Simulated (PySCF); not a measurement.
Al2F4H4N2, neutral, multiplicity 1. Atoms are numbered in the order given.

```xyz
12

Al     0.0000     0.0000     1.3892
Al     0.0000     0.0000    -1.3892
N     -1.3552     0.0000     0.0000
H     -1.9665    -0.8208     0.0000
H     -1.9665     0.8208     0.0000
F      0.0000     1.4497     2.2127
F      0.0000    -1.4497     2.2127
N      1.3552     0.0000     0.0000
H      1.9665    -0.8208     0.0000
H      1.9665     0.8208     0.0000
F      0.0000     1.4497    -2.2127
F      0.0000    -1.4497    -2.2127
```
Charge 0, spin multiplicity 1.

Geometry optimised at B3LYP-D3(BJ)/def2-SVP. The isomer is the one that the SMILES or the coordinates give; other isomers of the formula were not compared. The values are those of a single conformer.

The numbers are results of B3LYP/pcSseg-1 run with PySCF, not measurements.

GIAO shieldings, no solvent; atoms alike by connectivity are averaged. δ = σ(ref) − σ: ¹⁵N against NH3 (σ = 265.5 ppm); ¹H against TMS (σ = 31.68 ppm); ¹⁹F against CFCl3 (σ = 161.7 ppm), references at their B3LYP-D3(BJ)/def2-TZVP geometries, non-relativistic.

Computed chemical shifts:
| nucleus | atoms | count | δ (ppm) |
|---|---|---|---|
| ¹⁵N | N3, N8 | 2 | 27.2 |
| ¹H | H4, H5, H9, H10 | 4 | 1.21 |
| ¹⁹F | F6, F7, F11, F12 | 4 | -201.0 |
